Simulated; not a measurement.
Values are calculated unless marked as measured or tabulated.
Problem. All-electron atom: the berkelium ion Bk2+ in [Rn] 5f7.5 7s1.5 (fractional occupations, a model configuration). Code: a radial shooting solver on a logarithmic mesh with Libxc functionals. Model: Dirac Kohn-Sham, PBEsol, spin-unpolarised, spherical densities, point nucleus; open shells fill j = l - 1/2 first.

Spin-orbit splittings of the eigenvalues, e(l+1/2) - e(l-1/2), with zeta = 2 splitting/(2l+1) and mean radii in bohr:

shell  occ.  splitting (eV)  zeta (eV)  <r> j=l-1/2  <r> j=l+1/2
2p        6            5000       3333      0.04176      0.05271
3p        6            1168      778.8       0.1271       0.1467
3d       10           229.2      91.70       0.1261       0.1318
4p        6           312.8      208.5       0.2909       0.3289
4d       10           56.33      22.53       0.3235       0.3345
4f       14           15.33      4.379       0.3190       0.3243
5p        6           78.94      52.63       0.6214       0.7016
5d       10           11.77      4.709       0.7723       0.7998
5f      7.5           1.606     0.4588        1.138        1.169
6p        6               ?          ?        1.450        1.687

Estimate the 6p splitting.

Solution. 13.26 eV (zeta = 8.839 eV).

Time and hardware: the run behind this needed 0.25 s of wall time on one thread (processor not recorded).
